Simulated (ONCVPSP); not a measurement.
curium, ONCV: configuration errors across variants

```json
{
  "Element": "Cm",
  "Generator": "ONCVPSP 4.0.1",
  "Type": "optimised norm-conserving Vanderbilt (ONCV)",
  "Functional": "LDA (Perdew-Wang 92)",
  "Relativity": "scalar-relativistic",
  "Frozen core": "[Xe] 4f14 5d10",
  "Valence charge": "18",
  "Reference configuration": "5f7 6s2 6p6 6d1 (charge +2)",
  "Partial waves": "6s: rc 1.45 bohr, ncon 4, nbas 8, qcut 4.4 1/bohr, 2 projectors, debl 3.5 Ha; 6p: rc 2.70 bohr, ncon 4, nbas 7, qcut 5.8 1/bohr, 2 projectors, debl 1.8 Ha; 6d: rc 3.05 bohr, ncon 4, nbas 9, qcut 5.6 1/bohr, 2 projectors, debl 2.1 Ha; 5f: rc 1.30 bohr, ncon 3, nbas 7, qcut 11.8 1/bohr, 2 projectors, debl 3.1 Ha",
  "Local potential": "polynomial inside 0.95 bohr (lpopt 1, dvloc0 6 Ha)",
  "Core correction": "Teter function, fcfact 2.75, rcfact 1.3"
}
```

In the p channel the program set the typed energies aside and used -1.472, 0.050 Ha.

All-electron excitation energies from the reference (eV): (1) 5f7 6s2 6p6 6d1 7s2 -20.519; (2) 5f7 6s2 6p6 6d1 7s1 -13.140; (3) 5f7 6s2 6p6 6d0 18.990; (4) 5f6 6s2 6p6 6d2 7s1 -6.365.

A true bound ghost makes a file unfit for plane-wave use even where its test errors are small: the radial tests pick states by their node count and pass the ghost by.

Errors AE − PS in meV (a dash: test not solved or not reliable):

| change | (1) | (2) | (3) | (4) | bound ghosts | GHOST(+) flags above zero |
| --- | --- | --- | --- | --- | --- | --- |
| base | +11 | +7.2 | -14 | +94 | s, p | d |
| core correction Teter function, fcfact 2.75, rcfact 1.34 | +11 | +7.1 | -14 | +93 | s, p | d |
| p: qcut 4.5 | +11 | +7.2 | -14 | +96 | s, p | d |

Give the same row for: core correction Teter function, fcfact 1.75, rcfact 1.15.

+11, +7.2, -13, +100; bound ghosts: s, p; GHOST(+) flags above zero: d.

Run times: 4 timed runs behind this took 6.7 to 6.8 s of wall time each, on one thread (processor not recorded).
